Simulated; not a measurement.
Reactions of C2H8B2Si (`[SiH3]BB1CC1`).

Isolated molecules relaxed with PBE0-D4/def2-TZVP; ΔE leaves out vibrations. CBS: MP2 limit from def2 TZ/QZ plus the TZ coupled-cluster correction, frozen cores. This one scheme is used for every species, atoms too. DFT in def2-TZVPP. Open shells (•) are unrestricted, without spin–orbit coupling. Spin–orbit coupling would lower the free atoms: a little for B, C, Si. Elements past krypton have def2 core potentials. Bonds to Cd, Ge are less sure, by a few kJ/mol each and by 10 to 20 or more in all where they break to atoms, as the def2 sets lack core-valence functions. Scalar relativity is left out up to krypton. One conformer a species, not always the lowest.

```json
{"reaction": "`[SiH3]BB1CC1` → `BB1CC1` + `[SiH2]`", "CCSD(T)/CBS(def2) (eV)": "2.45"}
{"reaction": "`[SiH3]BB1CC1` + H₂ → `BB1CC1` + SiH₄", "CCSD(T)/CBS(def2) (eV)": "?"}
{"reaction": "`[SiH3]BB1CC1` + `[OH][Cd][Cl]` → `[SiH3][O][Cd][Cl]` + `BB1CC1`", "CCSD(T)/CBS(def2) (eV)": "-1.09"}
{"reaction": "`[SiH3]BB1CC1` + `O[BH][AlH2]` → `[AlH2][BH]O[SiH3]` + `BB1CC1`", "CCSD(T)/CBS(def2) (eV)": "?"}
{"reaction": "`[SiH3]BB1CC1` → 2 B• + 2 C• + 8 H• + Si•", "CCSD(T)/CBS(def2) (eV)": "48.09"}
{"reaction": "`[SiH3]BB1CC1` → `BC1(B)C[SiH2]1`", "CCSD(T)/CBS(def2) (eV)": "?"}
{"reaction": "`[SiH3]BB1CC1` + `OBS` → `[SiH3]OBS` + `BB1CC1`", "CCSD(T)/CBS(def2) (eV)": "-0.87"}
{"reaction": "`[SiH3]BB1CC1` + `C[NH][GeH3]` → `C[N]([SiH3])[GeH3]` + `BB1CC1`", "CCSD(T)/CBS(def2) (eV)": "-0.58"}
{"reaction": "`[SiH3]BB1CC1` + `[OH][Al]([OH])[O][SiH3]` → `[OH][Al]([O][SiH3])[O][SiH3]` + `BB1CC1`", "CCSD(T)/CBS(def2) (eV)": "-1.11"}
{"reaction": "`[SiH3]BB1CC1` + `NCCO` → `OCCN[SiH3]` + `BB1CC1`", "CCSD(T)/CBS(def2) (eV)": "-0.46"}
```

(1) Fill in the missing values. (An estimate is asked.)

Largest T1 diagnostic: 0.016, for `[SiH3]BB1CC1`.

Results:

(1) The calculation gave: `[SiH3]BB1CC1` + H₂ → `BB1CC1` + SiH₄: -0.21 eV; `[SiH3]BB1CC1` + `O[BH][AlH2]` → `[AlH2][BH]O[SiH3]` + `BB1CC1`: -0.84 eV; `[SiH3]BB1CC1` → `BC1(B)C[SiH2]1`: -0.81 eV.

Wall times of runs on species here (2 to 14 atoms): PBE0-D4/def2-TZVPP single point (18 runs), 0.05 to 20 s each on 2 to 8 threads; PBE0-D4/def2-TZVP relaxation (18 runs), 0.15 s to 3 min each on 2 to 8 threads, plus one NVIDIA H100 GPU for one of the runs; CCSD(T)/def2-TZVPP single point (18 runs), 0.1 s to 8.2 min each on 2 to 8 threads, plus one NVIDIA H100 GPU for 2 of the runs; PBE0-D4/def2-TZVP vibrational analysis (15 runs), 0.15 s to 9.5 min each on 2 to 8 threads. They ran on various AMD EPYC, Arm Neoverse and Intel Xeon processors (where recorded). Some hosts and some GPUs were shared with other jobs. The program was a development build.
